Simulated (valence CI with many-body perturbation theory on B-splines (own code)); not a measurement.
**From CI to CI+MBPT in Ac XVI**

Calculated by valence CI with perturbative core correlation (CI+MBPT): six valence electrons over a frozen Dirac-Fock core [Xe] 4f14, radial functions for each j: 7 s, 7 p, 8 d, 6 f, 4 g, 1 h, with the one-electron correlation potential Σ1, the two-electron term Σ2, the three-electron term Σ3, Breit, model QED; selected CI, second order for the rest, scaled by the run's own slope (own B-spline code, finite nucleus).

No measured spectrum was set against this ion. As an estimate, terms of the open shell hold to 2 to 4 % of their energy, and close levels can change places. Core correlation moves these levels by up to 2800 cm⁻¹, and in measured spectra 5 to 20 % of such shifts remained as error; rates that hang on mixing are uncertain with them. Not all symmetries were solved, so the list stops early. Among the levels kept, up to 680 cm⁻¹ of a level comes from second order outside the variational space, and about a tenth of that is noise between levels of different J, which matters for small intervals. Only levels of the ground parity were solved; by the run's estimate the other parity begins above the list, which can be wrong where configurations are misplaced.

Each rung adds one term. CI alone is the Dirac-Coulomb CI over the frozen core; QED comes last and gives the full result, which names the levels. Energies are above (5d3/2^4 5d5/2^2) J=4 on the same rung, in cm⁻¹.

Levels are named by their leading jj configuration (3d3/2^4 stands for four electrons in 3d with j = 3/2), which in mixed levels can hold well under half, so a name can repeat and another be missing.

| Level | CI alone |
| --- | --- |
| (5d3/2^4 5d5/2^2) J=2 | 10976 |
| (5d3/2^4 5d5/2^2) J=0 | 31519 |
| (5d3/2^3 5d5/2^3) J=3 | 43671 |
| (5d3/2^3 5d5/2^3) J=4 | 50902 |
| (5d3/2^3 5d5/2^3) J=1 | 50398 |

Problem. What do these energies become with core correlation, Breit and QED?

Solution. (5d3/2^4 5d5/2^2) J=2 10874 (-102); (5d3/2^4 5d5/2^2) J=0 33078 (+1560); (5d3/2^3 5d5/2^3) J=3 45525 (+1854); (5d3/2^3 5d5/2^3) J=4 51497 (+595); (5d3/2^3 5d5/2^3) J=1 52619 (+2221).

Problem. How does the ionisation energy move along the ladder, and which term matters most?

Solution. CI alone 327.15, + Σ1 328.98, + Σ2 331.15, + Σ3 331.26, + Breit 331.20, + QED 331.23 eV. The largest step is Σ2, 2.17 eV. NIST lists 330 ± 3 eV (theoretical).

Cost: the run behind this took 38 min (wall time) on one thread of Intel Xeon at 2.3 GHz. The host was shared, so the time is rough.
